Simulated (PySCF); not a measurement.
## Computed vibrations of [Tm(CO)]3+

[Tm(CO)]3+ (singlet in the valence; each metal's 4f electrons, 12 of them, lie in its core potential, out of spins and levels). PySCF 2.14.0, RKS PBE0, Tm lcecp-1-SVP with ECP58, C def2-SVP, O def2-SVP; non-relativistic Hamiltonian with scalar-relativistic core potentials where named; density fitting; no spin-orbit coupling. Central differences of gradients.

```xyz
3

Tm    0.0000    0.0000   -0.4470
C     0.0000    0.0000    2.0627
O     0.0000    0.0000    3.1734
```

Run from Python with OMP_NUM_THREADS=2. Where DIIS fails, smearing, a level shift and second-order steps follow.
It took 9.7 s on 2 threads of Arm Neoverse V1, with other jobs on the host.

**Question.** What are the harmonic wavenumbers and infrared intensities?

**Answer.** Modes are labelled in C∞v; negative numbers are unstable modes, those under 60 cm⁻¹ near the noise; a finer grid moves soft modes by up to 10 cm⁻¹.
```tsv
cm⁻¹	km/mol	symmetry
270	0.1	π
270	0.1	π
274	9.3	σ+
2417	2.9	σ+
```

**Question.** Is this a minimum?

**Answer.** Yes. Ideal gas at 298.15 K and 1 bar: S = 278.8 J/(mol K), Cp = 50.8 J/(mol K), H − H(0 K) = 12.3 kJ/mol (rigid rotor, harmonic modes, spin degeneracy alone, that of the 4f electrons in the core included).

An lcecp potential fixes the number of 4f electrons, so in runs with it no electron can move into or out of that shell.
